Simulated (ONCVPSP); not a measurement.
# LDA (Perdew-Wang 92) ONCV dataset for As (Z = 33), scalar-relativistic all-electron reference.

ONCVPSP 4.0.1 was run on this input:

```
# ATOM AND REFERENCE CONFIGURATION
# atsym  z   nc   nv     iexc    psfile
  As 33.00    3    5  -001012      upf
#
#   n    l    f
    1    0    2.00
    2    0    2.00
    2    1    6.00
    3    0    2.00
    3    1    6.00
    3    2   10.00
    4    0    2.00
    4    1    2.75
#
# PSEUDOPOTENTIAL AND OPTIMIZATION
# lmax
    2
#
#   l,   rc,      ep,       ncon, nbas, qcut
    0    0.95    0.00    4    7    9.90
    1    1.00    0.00    5    8   13.20
    2    0.95    0.00    4    9   16.30
#
# LOCAL POTENTIAL
# lloc, lpopt,  rc(5),   dvloc0
    4    5    0.75    6.00
#
# VANDERBILT-KLEINMAN-BYLANDER PROJECTORs
# l, nproj, debl
    0    2    3.10
    1    2    2.40
    2    2    0.40
#
# MODEL CORE CHARGE
# icmod, fcfact, rcfact
    3    5.50    1.20
#
# LOG DERIVATIVE ANALYSIS
# epsh1, epsh2, depsh
   -9.00    5.00    0.04
#
# OUTPUT GRID
# rlmax, drl
    6.00    0.01
#
# TEST CONFIGURATIONS
# ncnf
    4
# nvcnf
#   n    l    f
    5
    3    0    2.00
    3    1    6.00
    3    2   10.00
    4    0    2.00
    4    1    3.00
#
    5
    3    0    2.00
    3    1    6.00
    3    2   10.00
    4    0    2.00
    4    1    2.00
#
    5
    3    0    2.00
    3    1    6.00
    3    2   10.00
    4    0    2.00
    4    1    1.00
#
    5
    3    0    2.00
    3    1    6.00
    3    2   10.00
    4    0    1.00
    4    1    0.00
#
```

Command:

```bash
oncvpsp.x < As.dat > As.out
```

Resulting log (shortened: citation, most of the input echo, consistency checks and plot data are left out):

```
ONCVPSP  (Optimized Norm-Conservinng Vanderbilt PSeudopotential)
scalar-relativistic version 4.0.1

#   n    l    f        energy (Ha)
    1    0    2.00    -4.3000566E+02
    2    0    2.00    -5.4631318E+01
    2    1    6.00    -4.7966385E+01
    3    0    2.00    -7.0467930E+00
    3    1    6.00    -4.9857270E+00
    3    2   10.00    -1.5855773E+00
    4    0    2.00    -6.1663078E-01
    4    1    2.75    -2.6651789E-01

Reference configufation results
  iterations    23
  all-electron total energy (Ha)   -2.25769570D+03

Begin loop to  construct optimized pseudo wave functions
and semi-local pseudopoentials for all angular momenta

Calculating optimized projector #   1

 for l=   0

    Fraction of norm inside rc  0.928563
    Optimizing pswf for qcut=   9.89 a_B^-1,  ecut=  48.94 Ha
    Residual kinetic energy error=  7.62D-04 Ha

    Energy error per electron        Cutoff
         Ha          eV             Ha
         0.01000     0.27211       32.64
         0.00100     0.02721       47.16
         0.00010     0.00272      127.49
         0.00001     0.00027      178.71

Calculating optimized projector #   2

 for l=   0

    Fraction of norm inside rc  0.053352
    Optimizing pswf for qcut=   9.89 a_B^-1,  ecut=  48.94 Ha
    Residual kinetic energy error=  5.74D-04 Ha

    Energy error per electron        Cutoff
         Ha          eV             Ha
         0.01000     0.27211       17.26
         0.00100     0.02721       45.16
         0.00010     0.00272       92.34
         0.00001     0.00027      173.11

Calculating optimized projector #   1

 for l=   1

    Fraction of norm inside rc  0.925236
    Optimizing pswf for qcut=  13.21 a_B^-1,  ecut=  87.23 Ha
    Residual kinetic energy error=  3.11D-06 Ha

    Energy error per electron        Cutoff
         Ha          eV             Ha
         0.01000     0.27211       52.19
         0.00100     0.02721       64.75
         0.00010     0.00272       74.88
         0.00001     0.00027       83.09

Calculating optimized projector #   2

 for l=   1

    Fraction of norm inside rc  0.032638
    Optimizing pswf for qcut=  13.21 a_B^-1,  ecut=  87.23 Ha
    Residual kinetic energy error=  4.09D-07 Ha

    Energy error per electron        Cutoff
         Ha          eV             Ha
         0.01000     0.27211       37.57
         0.00100     0.02721       52.36
         0.00010     0.00272       64.99
         0.00001     0.00027       75.13

WARNING wellstate: negative energy specified for n= 4 l=  2
WARNING scattering state with energy  0.25000000
WARNING will be used for the first projector

   Wellstate for l =  2  n =  4
     eigenvalue =   0.2500
     asymptotic potential =   0.7500
     half-point radius =  4.8825

Calculating optimized projector #   1

 for l=   2

    Fraction of norm inside rc  0.817632
    Optimizing pswf for qcut=  16.31 a_B^-1,  ecut= 133.06 Ha
    Residual kinetic energy error=  1.11D-05 Ha

    Energy error per electron        Cutoff
         Ha          eV             Ha
         0.01000     0.27211       95.62
         0.00100     0.02721      110.60
         0.00010     0.00272      121.96
         0.00001     0.00027      135.21

Calculating optimized projector #   2

 for l=   2

    Fraction of norm inside rc  0.022685
    Optimizing pswf for qcut=  16.31 a_B^-1,  ecut= 133.06 Ha
    Residual kinetic energy error=  1.37D-06 Ha

    Energy error per electron        Cutoff
         Ha          eV             Ha
         0.01000     0.27211       72.05
         0.00100     0.02721       93.98
         0.00010     0.00272      110.77
         0.00001     0.00027      123.23

Construct Vanderbilt / Kleinmman-Bylander projectors

B matrix Hermiticity error, ll=   0
   1   2    1.3569E-03

  Orthonormal projector coefficients  1.8172E+01  3.5035E+00

B matrix Hermiticity error, ll=   1
   1   2    6.9523E-04

  Orthonormal projector coefficients -2.6191E+00  1.7801E+00

B matrix Hermiticity error, ll=   2
   1   2    1.8871E-04

  Orthonormal projector coefficients -2.1327E+01 -6.1752E+00

Model core correction analysis
  based on d2Exc/dn_idn_j

d2excae - all-electron derivatives

   -4.555168D-02   -4.322829D-02   -3.643060D-02   -3.657529D-03
   -1.932239D-03
   -4.322836D-02   -4.218410D-02   -3.579326D-02   -4.178171D-03
   -2.218615D-03
   -3.643079D-02   -3.579338D-02   -3.500846D-02   -6.408142D-03
   -3.467287D-03
   -3.657513D-03   -4.178110D-03   -6.407830D-03   -2.907627D-02
   -2.387801D-02
   -1.932252D-03   -2.218616D-03   -3.467202D-03   -2.387797D-02
   -2.462921D-02

d2excps - pseudofunction derivatives with no core correction

   -5.225003D-02   -4.607437D-02   -4.060480D-02   -4.611140D-03
   -2.280588D-03
   -4.607475D-02   -4.460136D-02   -4.080127D-02   -4.502218D-03
   -2.410759D-03
   -4.060501D-02   -4.080135D-02   -3.845831D-02   -6.572990D-03
   -3.659749D-03
   -4.611318D-03   -4.502165D-03   -6.572682D-03   -2.917989D-02
   -2.390735D-02
   -2.280633D-03   -2.410765D-03   -3.659669D-03   -2.390730D-02
   -2.464173D-02

rms 2nd derivative error    2.579219E-03

rmatch, rhocmatch    0.2932  146.3633

Teter function model core charge with specified parameters

d2excps - pseudofunction derivatives with core correction

   -4.383405D-02   -4.235230D-02   -3.858750D-02   -3.752642D-03
   -2.035498D-03
   -4.235229D-02   -4.245328D-02   -3.945762D-02   -4.134375D-03
   -2.272661D-03
   -3.858754D-02   -3.945767D-02   -3.753677D-02   -6.379029D-03
   -3.575127D-03
   -3.752620D-03   -4.134311D-03   -6.378718D-03   -2.909196D-02
   -2.388301D-02
   -2.035508D-03   -2.272662D-03   -3.575045D-03   -2.388296D-02
   -2.463281D-02

rms 2nd derivative error    1.373794E-03

Pseudoatom total energy -328.475478

Diagnostic tests using Vanderbilt-Kleinman-Bylander pseudopotentials
  1 or more projectors used as specified by nproj input data

   l    rcore       rmatch      e in        delta e   norm test  slope test

   0   0.9526348   0.9815589  -7.0467930   0.0000345   1.0002621   1.0002530
   0   0.9526348   0.9815589  -0.6166308   0.0000347   1.0001202   1.0000900

   1   1.0053292   1.0358531  -4.9857270   0.0000994   1.0002748   1.0003021
   1   1.0053292   1.0358531  -0.2665179   0.0000263   1.0001449   1.0001005

   2   0.9526348   0.9815589  -1.5855773  -0.0000285   1.0002439   1.0002779
   2   0.9526348   0.9815589   0.2500000  -0.0000074   1.0004469   1.0004469

 Testing for bound ghosts
   n   l    E NL Schr. Eq   E Basis Diag.   E Cutoff

   1   0       -7.046758       -7.046744    209.20
   2   0       -0.616596       -0.403758    209.20

   2   1       -4.985628       -4.985617    300.82
   3   1       -0.266492        0.041507    300.82

   3   2       -1.585606       -1.583884    488.84

 Testing for highly-localized positive-energy ghosts
       l    <radius>/rc     E Basis Diag.   E Cutoff

Test configuration 0

   n   l     f        eae           eps        diff
   1   0  2.0000 -430.00566259
   2   0  2.0000  -54.63131821
   2   1  6.0000  -47.96638522
   3   0  2.0000   -7.04679299   -7.04675846    3.45D-05
   3   1  6.0000   -4.98572704   -4.98562762    9.94D-05
   3   2 10.0000   -1.58557725   -1.58560573   -2.85D-05
   4   0  2.0000   -0.61663078   -0.61659611    3.47D-05
   4   1  2.7500   -0.26651789   -0.26649159    2.63D-05

    Total energies and differences
      AE_ref= -2.25769570D+03  AE_tst= -2.25769570D+03  dif=  0.00D+00
      PS_ref= -3.28475478D+02  PS_tst= -3.28475478D+02  dif= -3.41D-13
      PSP excitation error=  3.41D-13

Test configuration 1

   n   l     f        eae           eps        diff
   1   0  2.0000 -429.92225657
   2   0  2.0000  -54.54841014
   2   1  6.0000  -47.88340604
   3   0  2.0000   -6.96402218   -6.96399826    2.39D-05
   3   1  6.0000   -4.90296367   -4.90287661    8.71D-05
   3   2 10.0000   -1.50294942   -1.50297338   -2.40D-05
   4   0  2.0000   -0.54020248   -0.54017162    3.09D-05
   4   1  3.0000   -0.19630392   -0.19628146    2.25D-05

    Total energies and differences
      AE_ref= -2.25769570D+03  AE_tst= -2.25775346D+03  dif= -5.78D-02
      PS_ref= -3.28475478D+02  PS_tst= -3.28533246D+02  dif= -5.78D-02
      PSP excitation error=  3.26D-06

Test configuration 2

   n   l     f        eae           eps        diff
   1   0  2.0000 -430.28677626
   2   0  2.0000  -54.90982034
   2   1  6.0000  -48.24524438
   3   0  2.0000   -7.32444991   -7.32441421    3.57D-05
   3   1  6.0000   -5.26332498   -5.26318773    1.37D-04
   3   2 10.0000   -1.86246290   -1.86252364   -6.07D-05
   4   0  2.0000   -0.86744625   -0.86740117    4.51D-05
   4   1  2.0000   -0.49755423   -0.49751506    3.92D-05

    Total energies and differences
      AE_ref= -2.25769570D+03  AE_tst= -2.25741097D+03  dif=  2.85D-01
      PS_ref= -3.28475478D+02  PS_tst= -3.28190736D+02  dif=  2.85D-01
      PSP excitation error= -1.71D-05

Test configuration 3

   n   l     f        eae           eps        diff
   1   0  2.0000 -430.72294408
   2   0  2.0000  -55.33952573
   2   1  6.0000  -48.67580423
   3   0  2.0000   -7.75176822   -7.75183114   -6.29D-05
   3   1  6.0000   -5.69045380   -5.69027034    1.83D-04
   3   2 10.0000   -2.28783193   -2.28798247   -1.51D-04
   4   0  2.0000   -1.24119724   -1.24114140    5.58D-05
   4   1  1.0000   -0.84349485   -0.84343317    6.17D-05

    Total energies and differences
      AE_ref= -2.25769570D+03  AE_tst= -2.25674370D+03  dif=  9.52D-01
      PS_ref= -3.28475478D+02  PS_tst= -3.27523419D+02  dif=  9.52D-01
      PSP excitation error= -6.72D-05

Test configuration 4

   n   l     f        eae           eps        diff
   1   0  2.0000 -431.82307264
   2   0  2.0000  -56.41365064
   2   1  6.0000  -49.75270854
   3   0  2.0000   -8.81707484   -8.81905390   -1.98D-03
   3   1  6.0000   -6.75445395   -6.75486889   -4.15D-04
   3   2 10.0000   -3.34350551   -3.34447061   -9.65D-04
   4   0  1.0000   -2.11096817   -2.11105640   -8.82D-05

    Total energies and differences
      AE_ref= -2.25769570D+03  AE_tst= -2.25383509D+03  dif=  3.86D+00
      PS_ref= -3.28475478D+02  PS_tst= -3.24614508D+02  dif=  3.86D+00
      PSP excitation error= -3.64D-04
```

The run took about 3.7 s on one core of a shared server CPU.
